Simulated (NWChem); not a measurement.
Molecule: BH4OCl; SMILES of its parts BCl.O

```xyz
7

B      0.8406    -0.4118     0.0000
H      1.4242    -0.6213    -1.0391
H      1.4242    -0.6213     1.0391
Cl    -0.1193     1.1624     0.0000
O     -0.3404    -1.5657     0.0000
H     -0.9036    -1.3916    -0.7711
H     -0.9036    -1.3916     0.7711
```
Atoms are numbered in this order, from 1.

Geometry: optimised at PBE0/def2-SVP.

 Unshifted, non-relativistic core excitations; the lowest 4 roots alone, so stronger bands may lie above.

Question: List the first Cl K-edge excitations from B3LYP/6-311G** (spherical d), restricted-window TDA (NWChem).

Answer: 
```csv
state,energy (eV),dipole oscillator strength,leading excitation (squared amplitude)
S1,2760.5,0.0005,1s of atom 4 or its equivalents → LUMO (1.00)
S2,2762.5,0.0002,1s of atom 4 or its equivalents → LUMO+1 (1.00)
S3,2762.8,0.0015,1s of atom 4 or its equivalents → LUMO+2 (0.86)
S4,2763.7,0.0003,1s of atom 4 or its equivalents → LUMO+3 (0.71)
```
